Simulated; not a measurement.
Values are calculated unless marked as measured or tabulated.
Charge is removed step by step from the 6s down level of U2+, starting from [Xe] 4f14 5d10 5f4 6s(up 1, down 1) 6p6. Level of theory: scalar-relativistic Kohn-Sham, SCAN, spin-polarised, spherical densities, finite nucleus; open shells are filled with parallel spins first (spin-orbit coupling, left out, can overturn this in heavy ions); meta-GGA in the generalised Kohn-Sham scheme; Fermi nuclear charge, rms radius 5.8571 fm (a radial shooting solver on a logarithmic mesh with Libxc functionals).

removed (e)  E - E(0) (eV)  eigenvalue (eV)
0                    0.000          -57.775
0.1                  5.830          -58.893
0.2                 11.768          -60.021
0.3                 17.823          -61.158
0.4                 23.993          -62.302
0.5                 30.274          -63.449
0.6                 36.673          -64.599
0.7                 43.188          -65.749
0.8                 49.816          -66.900
0.9                 56.558          -68.050

The mean slope of the eigenvalue, de/dn, is 11.4 eV per electron.

Timing: 10 timed runs behind this needed 0.26 to 0.38 s of wall time each (median 0.31 s), on one thread (processor not recorded).
